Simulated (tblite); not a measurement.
C$_{2}$H$_{5}$S, doublet, at a GFN2-xTB geometry; IPEA1-xTB (tblite).

Input for tblite:
```
$ tblite run mol.xyz --method ipea1 --charge 0 --spin 1 --json tblite.json --no-restart

# file mol.xyz
8

C      1.61539525     0.63943463    -0.03512315
C      0.21878868     0.89346518     0.00021965
S     -0.81137019    -0.79030408     0.02102048
H     -1.99136572    -0.17871072    -0.04841009
H     -0.12927624     1.36835515     0.91318129
H     -0.17336809     1.36397293    -0.89715921
H      2.16151512     0.45934979     0.87196639
H      2.10931445     0.43449933    -0.96648507
```

The log (banner, timings and long lists left out):

```
xTB calculator
 | screened Coulomb repulsion
 | Coulomb electrostatics
 |  * isotropic Klopman-Ohno-Mataga-Nishimoto electrostatics
 |  * onsite third-order electrostatics
 | DFT-D3(BJ) dispersion correction

halogen bonding energy    0.0000000000000E+00 Eh
repulsion energy          1.5900963807051E-01 Eh
dispersion energy        -2.1059424154274E-03 Eh
number of electrons       1.9000000000000E+01 e
integral cutoff           4.0000000000000E+01 bohr

------------------------------------------------------------
  cycle        total energy    energy error   density error
------------------------------------------------------------
      1     -11.26900304613  -1.1425907E+01   4.2468832E-01
      2     -11.28307366669  -1.4070621E-02   2.5655588E-01
      3     -11.26914912897   1.3924538E-02   7.0890712E-02
      4     -11.28466279643  -1.5513667E-02   2.3901157E-02
      5     -11.28622765254  -1.5648561E-03   5.7751074E-03
      6     -11.28629560079  -6.7948252E-05   3.3550344E-04
      7     -11.28629573151  -1.3071323E-07   1.4259404E-04
      8     -11.28629577102  -3.9517218E-08   1.1616906E-05
------------------------------------------------------------

electronic energy        -1.1443199466677E+01 Eh
total energy             -1.1286295771022E+01 Eh

Post processing:
 | Mayer-Wiberg bond orders

[Info] JSON dump of results written to 'tblite.json'
```
